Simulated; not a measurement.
Values are calculated unless marked as measured or tabulated.
Species: neutral roentgenium. Configuration: [Rn] 5f13 6d8 7s2 7p2 (a chosen configuration; the ground configuration is not known). Level of theory: Dirac Kohn-Sham, PBEsol, spin-unpolarised, spherical densities, finite nucleus; open shells fill j = l - 1/2 first; Fermi nuclear charge, rms radius 6.05 fm (estimated from 0.836 A^(1/3) + 0.57 fm) (a radial shooting solver on a logarithmic mesh with Libxc functionals).

Spin-orbit splittings of the eigenvalues, e(l+1/2) - e(l-1/2), with zeta = 2 splitting/(2l+1) and mean radii in bohr:

| shell | occ. | splitting (eV) | zeta (eV) | <r> j=l-1/2 | <r> j=l+1/2 |
|---|---|---|---|---|---|
| 2p | 6 | 10290 | 6862 | 0.03187 | 0.04508 |
| 3p | 6 | 2482 | 1655 | 0.1004 | 0.1239 |
| 3d | 10 | 429.4 | 171.7 | 0.1056 | 0.1121 |
| 4p | 6 | 704.3 | 469.6 | 0.2284 | 0.2716 |
| 4d | 10 | 114.9 | 45.98 | 0.2630 | 0.2746 |
| 4f | 14 | 33.69 | 9.624 | 0.2539 | 0.2593 |
| 5p | 6 | 200.7 | 133.8 | 0.4694 | 0.5543 |
| 5d | 10 | 28.69 | 11.48 | 0.5870 | 0.6126 |
| 5f | 13 | 5.982 | 1.709 | 0.7140 | 0.7307 |
| 6p | 6 | 41.99 | 28.00 | 1.008 | 1.235 |
| 6d | 8 | 3.400 | 1.360 | 1.612 | 1.736 |
| 7p | 2 | 3.019 | 2.012 | 3.005 | 4.377 |

The run behind this needed 0.29 s on one thread (processor not recorded).
